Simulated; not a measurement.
Results of a calculation; reference values are marked as such.
Q: Neutral moscovium, configuration [Rn] 5f14 6d10 7s2 7p3 (a chosen configuration; the ground configuration is not known). Code: a radial shooting solver on a logarithmic mesh with Libxc functionals. Model: Dirac Kohn-Sham, PW91, spin-unpolarised, spherical densities, finite nucleus; open shells fill j = l - 1/2 first; Fermi nuclear charge, rms radius 6.1 fm (estimated from 0.836 A^(1/3) + 0.57 fm).

Spin-orbit splittings of the eigenvalues, e(l+1/2) - e(l-1/2), with zeta = 2 splitting/(2l+1) and mean radii in bohr:

| shell | occ. | splitting (eV) | zeta (eV) | <r> j=l-1/2 | <r> j=l+1/2 |
|---|---|---|---|---|---|
| 2p | 6 | 12650 | 8434 | 0.02927 | 0.04324 |
| 3p | 6 | ? | ? | 0.09356 | 0.1185 |
| 3d | 10 | 505.9 | 202.4 | 0.1008 | 0.1074 |
| 4p | 6 | 883.3 | 588.9 | 0.2133 | 0.2583 |
| 4d | 10 | 138.2 | 55.27 | 0.2494 | 0.2611 |
| 4f | 14 | 41.01 | 11.72 | 0.2401 | 0.2455 |
| 5p | 6 | 257.8 | 171.9 | 0.4353 | 0.5223 |
| 5d | 10 | 35.77 | 14.31 | 0.5488 | 0.5740 |
| 5f | 14 | 7.939 | 2.268 | 0.6501 | 0.6654 |
| 6p | 6 | 57.45 | 38.30 | 0.9146 | 1.137 |
| 6d | 10 | 4.888 | 1.955 | 1.425 | 1.531 |
| 7p | 3 | 4.819 | 3.213 | 2.557 | 3.845 |

Estimate the 3p splitting.

A: 3073 eV (zeta = 2049 eV).

Time and hardware: the run behind this took 0.23 s (wall time) on one thread of Arm Neoverse V2. The host was shared with other jobs, which can slow a run.
